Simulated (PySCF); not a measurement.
B(F)2(Cl)(HOMe) (CH₄BClF₂O), SMILES CO.FB(F)Cl (of its parts, which are bonded in the computed structure), neutral, multiplicity 1. Geometry optimised at PBE-D3(BJ)/def2-SVP.

Method: PBE-D3(BJ)/def2-SVP in PySCF 2.14.0.

Harmonic wavenumbers (cm⁻¹): 81, 167, 174, 255, 283, 333, 390, 433, 543, 589, 714, 1007, 1040, 1114, 1137, 1260, 1307, 1397, 1416, 1432, 2993, 3102, 3123, 3650. Rotational constants (GHz): 3.062, 2.362, 1.861; symmetry number 1.

Problem. Work out the zero-point energy and the ideal-gas rigid-rotor harmonic-oscillator thermochemistry at 298.15 K and 1 atm.

Solution. ZPE = ½ Σ hcν = ½ × 27940 cm⁻¹ = 39.94 kcal/mol. H − E(el) = 45.14 kcal/mol. Entropy in cal/(mol K): translation 40.17, rotation 27.57, vibration 16.73, total 84.47. G − E(el) = 19.96 kcal/mol. Cp = 26.48 cal/(mol K). Modes under 150 cm⁻¹ make the vibrational entropy uncertain.
